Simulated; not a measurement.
The numbers below are computed, except where a source is named.
A nucleus of charge 88.7 with 88 electrons, configuration [Rn] 7s2.

Code: a radial shooting solver on a logarithmic mesh with Libxc functionals. Model: scalar-relativistic Kohn-Sham, LDA (Slater exchange, Perdew-Wang correlation), spin-unpolarised, spherical densities, point nucleus.

Energy parts (eV):
| part | energy |
|---|---|
| total | -693086.19 |
| kinetic | 804080.63 |
| electron-nucleus | -1745327.45 |
| Hartree | 259839.72 |
| exchange-correlation | -11679.08 |

Orbitals (lengths in bohr, moments of r in powers of bohr; r(max) is where P^2 peaks):
| orbital | occ. | eigenvalue (eV) | <r^4> | r(max) | <1/r> | <r^2> |
|---|---|---|---|---|---|---|
| 1s | 2 | -106179.1 | 2.371e-07 | 0.008660 | 115.3 | 0.0002897 |
| 2s | 2 | -19580.21 | 0.00003307 | 0.05105 | 27.12 | 0.004351 |
| 2p | 6 | -16458.72 | 0.00002914 | 0.04322 | 23.05 | 0.003824 |
| 3s | 2 | -4878.302 | 0.001172 | 0.1443 | 10.02 | 0.02789 |
| 3p | 6 | -4003.862 | 0.001365 | 0.1462 | 8.864 | 0.02954 |
| 3d | 10 | -3203.178 | 0.001050 | 0.1192 | 8.260 | 0.02453 |
| 4s | 2 | -1210.361 | 0.02428 | 0.3220 | 4.358 | 0.1302 |
| 4p | 6 | -924.4037 | 0.03332 | 0.3427 | 3.862 | 0.1509 |
| 4d | 10 | -622.6651 | 0.04262 | 0.3464 | 3.487 | 0.1659 |
| 4f | 14 | -297.3390 | 0.05352 | 0.3034 | 3.134 | 0.1713 |
| 5s | 2 | -261.5581 | 0.4698 | 0.6775 | 1.933 | 0.5774 |
| 5p | 6 | -175.2576 | 0.7838 | 0.7531 | 1.668 | 0.7380 |
| 5d | 10 | -81.7105 | 1.770 | 0.8645 | 1.358 | 1.073 |
| 6s | 2 | -43.9181 | 12.24 | 1.474 | 0.8108 | 2.914 |
| 6p | 6 | -23.8638 | 30.17 | 1.767 | 0.6451 | 4.483 |
| 7s | 2 | -7.5042 | 509.5 | 3.644 | 0.3064 | 18.68 |

The highest occupied level is 7s at -7.504 eV. Summed over all electrons, <r^2> = 92.14 bohr^2, which gives a Langevin (diamagnetic) susceptibility term of -73 x 10^-6 cm^3/mol. The density falls to 0.001 e/bohr^3 at r = 5.24 bohr.

Time and hardware: the run behind this needed 0.19 s (wall time) on one thread (processor not recorded).
